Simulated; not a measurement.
Compare A (`[SiH3]C1=CN1[SiH3]`) with its isomer B (`C1=N[SiH2]C[SiH2]1`).

Isolated molecules relaxed with PBE0-D4/def2-TZVP; ΔE leaves out vibrations. CCSD(T)/CBS is the MP2 limit (def2-TZVPP, def2-QZVPP) plus CCSD(T) − MP2 in def2-TZVPP, frozen cores. DFT in def2-TZVPP. B3LYP here is the variant with VWN-RPA as its local correlation; programs differ in this.

Problem. Which isomer does CCSD(T)/CBS put lower? Give the gap. (Best estimate.)

Solution. The calculation gave: B, by 347.8 kJ/mol.

Problem. Give E(B) − E(A) in kJ/mol with PBE0-D4, CCSD/def2-TZVPP, B2PLYP, B3LYP, HF/def2-TZVPP, ωB97M-V, r2SCAN-D4. (Best estimate.)

Solution. The calculation gave: PBE0-D4 -356.3, CCSD/def2-TZVPP -351.9, B2PLYP -341.6, B3LYP -336.4, HF/def2-TZVPP -355.9, ωB97M-V -354.6, r2SCAN-D4 -349.1. None reverses the order clearly.

Largest T1 diagnostic: 0.014.

In def2-TZVPP, CCSD(T) changes the Hartree–Fock value by +8.0 kJ/mol (the triples alone add +4.0 kJ/mol) and MP2 changes it by +10.2 kJ/mol. From PBE to PBE0 (25 % exact exchange), in def2-TZVPP and without D4, E(B) − E(A) moves by −16.5 kJ/mol.

Wall-clock times of runs on species here (12 atoms): PBE0-D4/def2-TZVPP single point (2 runs), 3.4 to 3.5 s each; CCSD(T)/def2-TZVPP single point (2 runs), 2.7 to 2.9 min each. They ran on 4 threads of Arm Neoverse V2. The hosts were shared with other jobs. The program was a development build.
